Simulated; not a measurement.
Input (PBE/def2-TZVP):

Input:
```yaml
crystal:
  periodic: [false, false, false]
  atoms:
    - {symbol: O, position_ang: [-1.07062083, 0.45294967, 0.28778807]}
    - {symbol: C, position_ang: [-0.11330540, -0.51406056, -0.06751914]}
    - {symbol: O, position_ang: [1.17599322, 0.02511925, -0.22499623]}
    - {symbol: H, position_ang: [-1.11990315, 1.10353250, -0.42323741]}
    - {symbol: H, position_ang: [-0.34489975, -0.98475515, -1.02619164]}
    - {symbol: H, position_ang: [-0.14958005, -1.25867342, 0.73152913]}
    - {symbol: H, position_ang: [1.45123623, 0.39970806, 0.62068013]}
basis:
  gaussian:
    orbitals: def2-TZVP
hamiltonian:
  xc: {name: PBE}
relax: {f_tol: 0.003, max_steps: 100}
```

Output:

```
Functional definition: PBE
integrals: 0.03 GiB planned
658 factors; their error is unknown
mean field: 0.27 GiB planned
mean field evaluation 1: about -5184.6929 eV, gradient 6.7e1 eV
mean field evaluation 2: about -5164.7882 eV, gradient 1.2e2 eV
mean field evaluation 4: about -5192.4334 eV, gradient 6.9e0 eV
mean field evaluation 8: about -5192.5297 eV, gradient 2.3e-2 eV
mean field evaluation 16: about -5192.5100 eV, gradient 6.6e-5 eV
mean field -5192.50998492 eV, -190.8212223361 hartree, gradient 4.6e-6 eV, S^2 0.000000; 0 other end points of the search recorded, 0 dependent functions left out
the calculation of the forces begins
reference -5192.51001553 eV, -190.8212234610 hartree; 13, 13 occupied and 104, 104 virtual orbitals, 658 factors
relax step   1: F+E_penalty+E_count = -5192.50998492 eV  Δ(F+E_penalty+E_count) = +0.000e0 eV  max|allowed force component| = 5.124e-1 eV/Å  Δτ_max = 0.0000 Å  (29 SCF iters, accepted)
these checks for a lower state are left out or cut short: starts, cluster_reference, orbital_swaps, neighbouring_geometries, increment
integrals: 0.03 GiB planned
658 factors; their error is unknown
mean field: 0.27 GiB planned
mean field -5192.51931763 eV, -190.8215653070 hartree, gradient 2.3e-5 eV, S^2 0.000000; 0 other end points of the search recorded, 0 dependent functions left out
the calculation of the forces begins
reference -5192.51934828 eV, -190.8215664332 hartree; 13, 13 occupied and 104, 104 virtual orbitals, 658 factors
relax step   2: F+E_penalty+E_count = -5192.51931763 eV  Δ(F+E_penalty+E_count) = -9.333e-3 eV  max|allowed force component| = 1.747e-1 eV/Å  Δτ_max = 0.0085 Å  (30 SCF iters, accepted)
these checks for a lower state are left out or cut short: starts, cluster_reference, orbital_swaps, neighbouring_geometries, increment
integrals: 0.03 GiB planned
658 factors; their error is unknown
mean field: 0.27 GiB planned
mean field evaluation 32: about -5192.5207 eV, gradient 7.8e-3 eV
mean field -5192.52071969 eV, -190.8216168316 hartree, gradient 2.4e-5 eV, S^2 0.000000; 0 other end points of the search recorded, 0 dependent functions left out
the calculation of the forces begins
reference -5192.52075032 eV, -190.8216179574 hartree; 13, 13 occupied and 104, 104 virtual orbitals, 658 factors
relax step   3: F+E_penalty+E_count = -5192.52071969 eV  Δ(F+E_penalty+E_count) = -1.402e-3 eV  max|allowed force component| = 2.237e-2 eV/Å  Δτ_max = 0.0043 Å  (30 SCF iters, accepted)
these checks for a lower state are left out or cut short: starts, cluster_reference, orbital_swaps, neighbouring_geometries, increment
integrals: 0.03 GiB planned
658 factors; their error is unknown
mean field: 0.27 GiB planned
mean field -5192.52077275 eV, -190.8216187817 hartree, gradient 2.5e-5 eV, S^2 0.000000; 0 other end points of the search recorded, 0 dependent functions left out
the calculation of the forces begins
reference -5192.52080337 eV, -190.8216199069 hartree; 13, 13 occupied and 104, 104 virtual orbitals, 658 factors
relax step   4: F+E_penalty+E_count = -5192.52077275 eV  Δ(F+E_penalty+E_count) = -5.307e-5 eV  max|allowed force component| = 6.758e-3 eV/Å  Δτ_max = 0.0020 Å  (31 SCF iters, accepted)
these checks for a lower state are left out or cut short: starts, cluster_reference, orbital_swaps, neighbouring_geometries, increment
integrals: 0.03 GiB planned
658 factors; their error is unknown
mean field: 0.27 GiB planned
mean field -5192.52078787 eV, -190.8216193373 hartree, gradient 2.5e-5 eV, S^2 0.000000; 0 other end points of the search recorded, 0 dependent functions left out
the calculation of the forces begins
reference -5192.52081848 eV, -190.8216204620 hartree; 13, 13 occupied and 104, 104 virtual orbitals, 658 factors
relax step   5: F+E_penalty+E_count = -5192.52078787 eV  Δ(F+E_penalty+E_count) = -1.512e-5 eV  max|allowed force component| = 8.756e-4 eV/Å  Δτ_max = 0.0025 Å  (31 SCF iters, accepted)
integrals: 0.03 GiB planned
658 factors; their error is unknown
mean field: 0.27 GiB planned
mean field evaluation 64: about -5192.5384 eV, gradient 1.4e-1 eV
mean field -5192.52078787 eV, -190.8216193373 hartree, gradient 2.5e-5 eV, S^2 0.000000; 1 other end points of the search recorded, 0 dependent functions left out
the calculation of the forces begins
reference -5192.52081848 eV, -190.8216204620 hartree; 13, 13 occupied and 104, 104 virtual orbitals, 658 factors
Total energy: -5192.52081848 eV, -190.8216204620 hartree
Atom 0 at    -1.077218     0.456562     0.296426 Å, force     0.000458    -0.000226    -0.000876 eV/Å
Atom 1 at    -0.112732    -0.511461    -0.067178 Å, force     0.000107     0.000486     0.000064 eV/Å
Atom 2 at     1.183953     0.027686    -0.232823 Å, force    -0.000557    -0.000225     0.000816 eV/Å
Atom 3 at    -1.124171     1.104171    -0.429963 Å, force     0.000315     0.000214     0.000744 eV/Å
Atom 4 at    -0.345321    -0.987051    -1.034601 Å, force    -0.000120    -0.000384     0.000082 eV/Å
Atom 5 at    -0.150603    -1.262933     0.739077 Å, force    -0.000045    -0.000366    -0.000180 eV/Å
Atom 6 at     1.455014     0.396845     0.627113 Å, force    -0.000157     0.000501    -0.000651 eV/Å
Dipole moment:     0.010731     0.048687     0.006395 e Å
```
